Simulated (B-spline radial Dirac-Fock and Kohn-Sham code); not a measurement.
# Atomic SCF run for Th

ΔSCF core binding energies without Breit or QED terms, calculated with a radial atomic solver.

Input (task.json):

```json
{"items": [{"Z": 90, "q": 0, "cfg": [[1, 0, 2], [2, 0, 2], [2, 1, 6], [3, 0, 2], [3, 1, 6], [3, 2, 10], [4, 0, 2], [4, 1, 6], [4, 2, 10], [4, 3, 14], [5, 0, 2], [5, 1, 6], [5, 2, 10], [6, 0, 2], [6, 1, 6], [6, 2, 2], [7, 0, 2]], "A": 232, "rrms": 5.7848, "do": "settings", "holes": ["K", "L3", "M5"],
  "settings": [{"rel": "dirac", "method": "hf", "nuc": "fermi", "radius_factor": 1.0, "rmax": 45.0, "h": 0.3, "order": 8, "points": 10, "c_factor": 10.0, "maxit": 60, "damp": 0.5, "ndamp": 3, "tol": 1e-08}]}]}
```

Command: `python xray2_run.py task.json out`

Ground-state iterations:

```
iter   energy (Ha)        error
   1   -24369.74737490  4.03e+00
   2   -24373.39848856  4.02e-01
   3   -24375.34611524  5.98e-02
   4   -24375.44656279  2.28e-02
   5   -24375.45882107  5.88e-03
   6   -24375.46071203  2.69e-03
   7   -24375.46101030  1.15e-03
   8   -24375.46107527  2.11e-04
   9   -24375.46108006  6.68e-05
  10   -24375.46108045  1.44e-05
  11   -24375.46108047  1.44e-06
  12   -24375.46108047  1.65e-07
```

The ground state converged in 12 iterations, with total energy -24375.46108 Ha, virial ratio 1.99870 and highest orbital energy -4.65 eV. ΔSCF binding energies: K (1s) 96642.2 eV, L3 (2p3/2) 16213.4 eV, M5 (3d5/2) 3444.5 eV.
